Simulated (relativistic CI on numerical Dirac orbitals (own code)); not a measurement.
**Electric-dipole lines of Bh LIII**

Computed by Dirac-Coulomb-Breit CI, KLI orbitals optimised for each configuration, model QED (radiative potential, 1s self-energy scaled to tabulated hydrogen-like ionisation energies), unscaled Slater integrals (own radial code, finite nucleus).

CI space (outside the closed core [Ar] 3d10): 4s²4p⁶4d¹⁰4f⁹, 4s²4p⁶4d⁹4f¹⁰, 4s²4p⁵4d¹⁰4f¹⁰, 4s²4p⁶4d¹⁰4f⁷5s², 4s4p⁶4d¹⁰4f¹⁰, 4p⁶4d¹⁰4f¹¹, 4p⁶4d¹⁰4f¹⁰5s, 4p⁶4d¹⁰4f⁹5s². Levels of other configurations are missing.

```csv
λ vac (Å),Lower,Upper,A (s⁻¹),log gf,S velocity/length
30.278,4s²4p⁶4d¹⁰4f⁹ ⁴K°17/2 [12],4s²4p⁶4d⁹4f¹⁰ ⁴L19/2 [200],2.23e+10,-1.21,0.94
30.326,4s²4p⁶4d¹⁰4f⁹ ⁴M°21/2 [13],4s²4p⁶4d⁹4f¹⁰ ⁴L19/2 [200],2.85e+09,-2.10,0.55
30.357,4s²4p⁶4d¹⁰4f⁹ ⁴L°19/2 [14],4s²4p⁶4d⁹4f¹⁰ ⁴L19/2 [200],3.44e+09,-2.02,0.85
30.619,4s²4p⁶4d¹⁰4f⁹ ⁴M°21/2 [13],4s²4p⁶4d⁹4f¹⁰ ⁶L21/2 [199],9.83e+09,-1.52,0.77
30.652,4s²4p⁶4d¹⁰4f⁹ ⁴L°19/2 [14],4s²4p⁶4d⁹4f¹⁰ ⁶L21/2 [199],1.10e+10,-1.47,0.92
31.462,4s²4p⁶4d¹⁰4f⁹ ²L°17/2 [30],4s²4p⁶4d⁹4f¹⁰ ⁴L19/2 [200],2.51e+09,-2.13,0.97
32.675,4s²4p⁶4d¹⁰4f⁹ ⁴K°17/2 [51],4s²4p⁶4d⁹4f¹⁰ ⁴L19/2 [200],8.20e+07,-3.58,0.68
32.698,4s²4p⁶4d¹⁰4f⁹ ⁴M°19/2 [53],4s²4p⁶4d⁹4f¹⁰ ⁴L19/2 [200],5.45e+07,-3.76,1.18
32.998,4s²4p⁶4d¹⁰4f⁹ ⁴L°19/2 [59],4s²4p⁶4d⁹4f¹⁰ ⁴L19/2 [200],8.09e+06,-4.58,1.24
33.040,4s²4p⁶4d¹⁰4f⁹ ⁴M°19/2 [53],4s²4p⁶4d⁹4f¹⁰ ⁶L21/2 [199],5.96e+08,-2.67,0.84
33.222,4s²4p⁶4d¹⁰4f⁹ ²L°17/2 [65],4s²4p⁶4d⁹4f¹⁰ ⁴L19/2 [200],7.10e+08,-2.63,0.84
33.291,4s²4p⁶4d¹⁰4f⁹ ²O°21/2 [57],4s²4p⁶4d⁹4f¹⁰ ⁶L21/2 [199],1.53e+07,-4.25,0.30
33.346,4s²4p⁶4d¹⁰4f⁹ ⁴L°19/2 [59],4s²4p⁶4d⁹4f¹⁰ ⁶L21/2 [199],3.07e+06,-4.95,0.52
33.676,4s²4p⁶4d¹⁰4f⁹ ²O°23/2 [71],4s²4p⁶4d⁹4f¹⁰ ⁶L21/2 [199],1.55e+05,-6.24,0.69
33.725,4s²4p⁶4d¹⁰4f⁹ ²L°17/2 [80],4s²4p⁶4d⁹4f¹⁰ ⁴L19/2 [200],5.18e+08,-2.75,0.91
34.211,4s²4p⁶4d¹⁰4f⁹ ²M°19/2 [89],4s²4p⁶4d⁹4f¹⁰ ⁴L19/2 [200],1.77e+06,-5.21,1.89
34.266,4s²4p⁶4d¹⁰4f⁹ ²M°17/2 [93],4s²4p⁶4d⁹4f¹⁰ ⁴L19/2 [200],3.30e+07,-3.94,0.98
34.585,4s²4p⁶4d¹⁰4f⁹ ²M°19/2 [89],4s²4p⁶4d⁹4f¹⁰ ⁶L21/2 [199],6.47e+05,-5.59,1.37
35.811,4s²4p⁶4d¹⁰4f⁹ ⁴M°17/2 [123],4s²4p⁶4d⁹4f¹⁰ ⁴L19/2 [200],3.57e+06,-4.86,0.93
36.393,4s²4p⁶4d¹⁰4f⁹ ²M°17/2 [137],4s²4p⁶4d⁹4f¹⁰ ⁴L19/2 [200],7.39e+02,-8.53,0.41
36.526,4s²4p⁶4d¹⁰4f⁹ ²M°19/2 [142],4s²4p⁶4d⁹4f¹⁰ ⁴L19/2 [200],1.64e+05,-6.18,0.25
36.626,4s²4p⁶4d¹⁰4f⁹ ²O°21/2 [133],4s²4p⁶4d⁹4f¹⁰ ⁶L21/2 [199],8.31e+04,-6.43,0.40
36.953,4s²4p⁶4d¹⁰4f⁹ ²M°19/2 [142],4s²4p⁶4d⁹4f¹⁰ ⁶L21/2 [199],3.74e+05,-5.77,1.06
38.472,4s²4p⁶4d¹⁰4f⁹ ²L°17/2 [166],4s²4p⁶4d⁹4f¹⁰ ⁴L19/2 [200],5.93e+05,-5.58,0.85
```

Terms are leading LS components. Brackets give the number of a level in order of energy, since labels repeat. The list gives strong lines, with weight on those to low levels, among the lowest 200 of 2768 levels, so that lines to higher ones, which can be the strongest, are missing. Levels whose partners in the same complex of configurations lie outside the list can be far off, and so can their lines. Rates are taken at the computed energies, electric ones in the length gauge. A velocity-to-length ratio far from 1 marks an uncertain rate.

At this charge energies of transitions that change n are usually good to better than 1 %, and those within a shell (Δn = 0) to a few per cent.

Question: From the table, what is the radiative lifetime of 4s²4p⁶4d⁹4f¹⁰ ⁴L19/2?

Answer: The listed rates from this level add up to about 3.25e+10 s⁻¹, 100 % of its decay; with all channels τ = 3.07e-11 s.

LS names give the leading component of a level, which can be under half, so a name can repeat, a term be missing and a line seem to break the LS rules.

Time and hardware: the calculation behind this took 1.5 s (wall time) on one thread (processor not recorded).
